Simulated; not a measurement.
Values are calculated unless marked as measured or tabulated.
The francium ion Fr2+ inside a hard spherical wall (all orbitals vanish at R), configuration held at [Hg] 6p5 and not refilled when levels cross. Level of theory: scalar-relativistic Kohn-Sham, PBEsol, spin-polarised, spherical densities, point nucleus; open shells are filled with parallel spins first (spin-orbit coupling, left out, can overturn this in heavy ions) (a radial shooting solver on a logarithmic mesh with Libxc functionals). Eigenvalues in eV for spin up, with the zero of energy where the potential of the charges vanishes at infinity; a dash marks a level that is unbound or too diffuse for the functional's potential to be trusted. A positive occupied level is held by the wall or, in an anion where self-interaction has pushed it up, behind a barrier. The pressure on the wall is -dE/dV.

| R (bohr) | E (hartree) | kinetic (hartree) | e(5p) | e(5d) | e(6s) | e(6p) | e(7s, empty) | e(6d, empty) | pressure (GPa) |
|---|---|---|---|---|---|---|---|---|---|
| free | -24251.4695 | 27942.966 | -159.70 | -73.766 | -44.245 | -27.193 | -12.151 | -11.351 | 0 |
| 20 | -24251.4695 | 27942.966 | -159.70 | -73.766 | -44.245 | -27.193 | -12.151 | -11.351 | < 0.0001 |
| 12 | -24251.4695 | 27942.966 | -159.70 | -73.766 | -44.245 | -27.193 | -12.150 | -11.350 | < 0.0001 |
| 10 | -24251.4695 | 27942.966 | -159.70 | -73.766 | -44.245 | -27.193 | -12.142 | -11.348 | < 0.0001 |
| 7 | -24251.4693 | 27942.970 | -159.69 | -73.755 | -44.236 | -27.184 | -11.689 | -11.182 | 0.0276 |
| 6 | -24251.4670 | 27942.998 | -159.61 | -73.681 | -44.175 | -27.121 | -10.639 | -10.762 | 0.374 |
| 4 | -24251.2669 | 27944.505 | -156.90 | -71.079 | -42.059 | -24.515 | 3.770 | -4.205 | 62.5 |
| 3 | -24249.7801 | 27952.527 | -147.89 | -62.656 | -33.727 | -12.925 | 45.558 | 16.420 | 948 |
| 2.5 | -24246.3320 | 27968.314 | -136.01 | -51.567 | -19.027 | 7.411 | 105.22 | 47.600 | 4430 |
| 2 | -24234.0632 | 28018.531 | -109.92 | -25.531 | 25.598 | 65.857 | 248.00 | 126.01 | 26400 |

Run times: 10 timed runs behind this took 0.4 to 0.45 s of wall time each (median 0.43 s), on one thread (processor not recorded).
